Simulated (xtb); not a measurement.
xtb input (GFN2-xTB):

```bash
xtb mol.xyz --gfn 2 --sp --chrg -1 --uhf 0
```
mol.xyz:
```
4

O      0.25400641     0.26960197     0.01038281
H     -0.60530210    -0.16674528    -0.00407789
H      0.89953523    -0.44384545    -0.02398374
H     -2.32628439    -1.54622504    -0.05500082
```

Output:

```
           -------------------------------------------------
          |                Calculation Setup                |
           -------------------------------------------------

molecular fragmentation (1/2 indicates fragments):
1112
# atoms in fragment 1/2:     3     1
 fragment masses (1/2) :       18.02        1.01
CMA distance (Bohr)    :   5.876
constraining FC (au)   :  0.0500

           -------------------------------------------------
          |                 G F N 2 - x T B                 |
           -------------------------------------------------

        Reference                      10.1021/acs.jctc.8b01176
      * Hamiltonian:
        H0-scaling (s, p, d)           1.850000    2.230000    2.230000
        zeta-weighting                 0.500000
      * Dispersion:
        s8                             2.700000
        a1                             0.520000
        a2                             5.000000
        s9                             5.000000
      * Repulsion:
        kExp                           1.500000    1.000000
        rExp                           1.000000
      * Coulomb:
        alpha                          2.000000
        third order                    shell-resolved
        anisotropic                    true
        a3                             3.000000
        a5                             4.000000
        cn-shift                       1.200000
        cn-exp                         4.000000
        max-rad                        5.000000

          ...................................................
          :                      SETUP                      :
          :.................................................:
          :  # basis functions                   7          :
          :  # atomic orbitals                   7          :
          :  # shells                            5          :
          :  # electrons                        10          :
          :  max. iterations                   250          :
          :  Hamiltonian                  GFN2-xTB          :
          :  restarted?                      false          :
          :  GBSA solvation                  false          :
          :  PC potential                    false          :
          :  electronic temp.          300.0000000     K    :
          :  accuracy                    1.0000000          :
          :  -> integral cutoff          0.2500000E+02      :
          :  -> integral neglect         0.1000000E-07      :
          :  -> SCF convergence          0.1000000E-05 Eh   :
          :  -> wf. convergence          0.1000000E-03 e    :
          :  Broyden damping             0.4000000          :
          :  net charge                         -1          :
          :  unpaired electrons                  0          :
          ...................................................

 iter      E             dE          RMSdq      gap      omega  full diag
   1     -5.7222175 -0.572222E+01  0.509E+00   13.23       0.0  T
   2     -5.7366859 -0.144684E-01  0.305E+00   12.71       1.0  T
   3     -5.7386487 -0.196281E-02  0.110E+00    9.98       1.0  T
   4     -5.7388069 -0.158162E-03  0.147E-01    9.39       1.0  T
   5     -5.7388084 -0.153509E-05  0.451E-02    9.41       1.1  T
   6     -5.7388091 -0.687240E-06  0.762E-03    9.42       6.6  T
   7     -5.7388091 -0.643579E-08  0.107E-03    9.42      46.8  T
   8     -5.7388091 -0.292756E-09  0.377E-04    9.42     132.5  T
   9     -5.7388091 -0.367235E-10  0.374E-05    9.42    1337.8  T

   *** convergence criteria satisfied after 9 iterations ***

         #    Occupation            Energy/Eh            Energy/eV
      -------------------------------------------------------------
         1        2.0000           -0.5142943             -13.9947
         2        2.0000           -0.3961799             -10.7806
         3        2.0000           -0.3477565              -9.4629
         4        2.0000           -0.2813172              -7.6550
         5        2.0000           -0.0883439              -2.4040 (HOMO)
         6                          0.2576918               7.0122 (LUMO)
         7                          0.4245050              11.5514
      -------------------------------------------------------------
                  HL-Gap            0.3460357 Eh            9.4161 eV
             Fermi-level            0.0846740 Eh            2.3041 eV

 SCC (total)                   0 d,  0 h,  0 min,  0.001 sec
 SCC setup                      ...        0 min,  0.000 sec (  5.916%)
 Dispersion                     ...        0 min,  0.000 sec (  1.665%)
 classical contributions        ...        0 min,  0.000 sec (  1.092%)
 integral evaluation            ...        0 min,  0.000 sec ( 10.183%)
 iterations                     ...        0 min,  0.001 sec ( 61.112%)
 molecular gradient             ...        0 min,  0.000 sec ( 12.215%)
 printout                       ...        0 min,  0.000 sec (  7.048%)

         :::::::::::::::::::::::::::::::::::::::::::::::::::::
         ::                     SUMMARY                     ::
         :::::::::::::::::::::::::::::::::::::::::::::::::::::
         :: total energy              -5.705638388264 Eh    ::
         :: gradient norm              0.020231987375 Eh/a0 ::
         :: HOMO-LUMO gap              9.416111891523 eV    ::
         ::.................................................::
         :: SCC energy                -5.738809109199 Eh    ::
         :: -> isotropic ES            0.196739822444 Eh    ::
         :: -> anisotropic ES         -0.005424920100 Eh    ::
         :: -> anisotropic XC         -0.000879766712 Eh    ::
         :: -> dispersion             -0.004384581754 Eh    ::
         :: repulsion energy           0.033170720935 Eh    ::
         :: add. restraining           0.000000000000 Eh    ::
         :: total charge              -1.000000000000 e     ::
         :::::::::::::::::::::::::::::::::::::::::::::::::::::

           -------------------------------------------------
          |                Property Printout                |
           -------------------------------------------------

    * Orbital Energies and Occupations

         #    Occupation            Energy/Eh            Energy/eV
      -------------------------------------------------------------
         1        2.0000           -0.5142943             -13.9947
         2        2.0000           -0.3961799             -10.7806
         3        2.0000           -0.3477565              -9.4629
         4        2.0000           -0.2813172              -7.6550
         5        2.0000           -0.0883439              -2.4040 (HOMO)
         6                          0.2576918               7.0122 (LUMO)
         7                          0.4245050              11.5514
      -------------------------------------------------------------
                  HL-Gap            0.3460357 Eh            9.4161 eV
             Fermi-level            0.0846740 Eh            2.3041 eV

     #   Z          covCN         q      C6AA      α(0)
     1   8 O        1.610    -0.591    24.968     6.744
     2   1 H        0.805     0.322     0.660     1.276
     3   1 H        0.805     0.253     0.879     1.473
     4   1 H        0.000    -0.984  3074.319   101.384

 Mol. C6AA /au·bohr⁶  :       3835.897406
 Mol. C8AA /au·bohr⁸  :      48483.952772
 Mol. α(0) /au        :        110.876717

Wiberg/Mayer (AO) data.
largest (>0.10) Wiberg bond orders for each atom

 ---------------------------------------------------------------------------
     #   Z sym  total        # sym  WBO       # sym  WBO       # sym  WBO
 ---------------------------------------------------------------------------
Note: The following floating-point exceptions are signalling: IEEE_DENORMAL
normal termination of xtb
     1   8 O    1.821 --     3 H    0.935     2 H    0.876
     2   1 H    0.897 --     1 O    0.876
     3   1 H    0.936 --     1 O    0.935
     4   1 H    0.031
 ---------------------------------------------------------------------------

Topologies differ in total number of bonds
Writing topology from bond orders to xtbtopo.mol

molecular dipole:
                 x           y           z       tot (Debye)
 q only:        4.106       2.261       0.077
   full:        4.068       1.997       0.065      11.519
molecular quadrupole (traceless):
                xx          xy          yy          xz          yz          zz
 q only:      -13.825     -19.548       0.661      -0.708      -0.442      13.164
  q+dip:      -13.478     -19.729       0.471      -0.718      -0.442      13.007
   full:      -13.321     -19.837       0.535      -0.725      -0.429      12.786

           -------------------------------------------------
          | TOTAL ENERGY               -5.705638388264 Eh   |
          | GRADIENT NORM               0.020231987375 Eh/α |
          | HOMO-LUMO GAP               9.416111891523 eV   |
           -------------------------------------------------

------------------------------------------------------------------------
------------------------------------------------------------------------
 total:
 SCF:
```

This state (charge -1, singlet) is run at the relaxed geometry of the species with charge 0 and multiplicity 2.
